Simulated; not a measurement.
Consider the ligand exchange at a Zn–C bond: `O[CH2][ZnH]` + NH₃ → `[NH2][ZnH]` + CH₃OH.

Gas-phase electronic energies from the program, PBE0-D4/def2-TZVP geometries. CCSD(T)/CBS adds triple-zeta CCSD(T) − MP2 to the extrapolated MP2 energy (def2 sets, frozen cores). This one scheme is used for every species. DFT in def2-TZVPP. Scalar relativity is left out up to krypton. Each species was taken in one conformer, which may not be the lowest.

```csv
level,ΔE (kJ/mol),difference from CCSD(T)/CBS
PBE-D4,-52.9,10.7
BHLYP-D4,-65.0,-1.4
ωB97X-V,-62.7,0.9
BLYP,-57.1,6.5
r2SCAN0,-63.2,0.4
HF/def2-SVP,-68.6,-5.0
MP2/def2-TZVPP,-66.7,-3.1
HF/def2-QZVPP,-75.4,-11.8
SCS-MP2/def2-QZVPP,-68.3,-4.7
HF/CBS(def2),-75.6,-12.0
CCSD(T)/CBS,-63.6,0
```

Largest T1 diagnostic among the species: 0.016.

In def2-TZVPP, CCSD(T) changes the Hartree–Fock value by +10.6 kJ/mol (the triples alone add +1.7 kJ/mol) and MP2 by +7.1 kJ/mol. At CCSD(T), def2-SVP lies +5.2 kJ/mol from the extrapolated value and def2-TZVPP +0.4 kJ/mol. From BLYP to BHLYP (50 % exact exchange), in def2-TZVPP and without D4, ΔE moves by −9.5 kJ/mol.

Wall-clock times of runs on species here (4 to 6 atoms): CCSD(T)/def2-SVP single point (2 runs), 0.51 to 0.55 s each; CCSD(T)/def2-QZVPP single point (2 runs), 10 to 87 s each. They ran on 2 threads of AMD EPYC 7R13 (where recorded). Some hosts were shared with other jobs. The program was a development build.
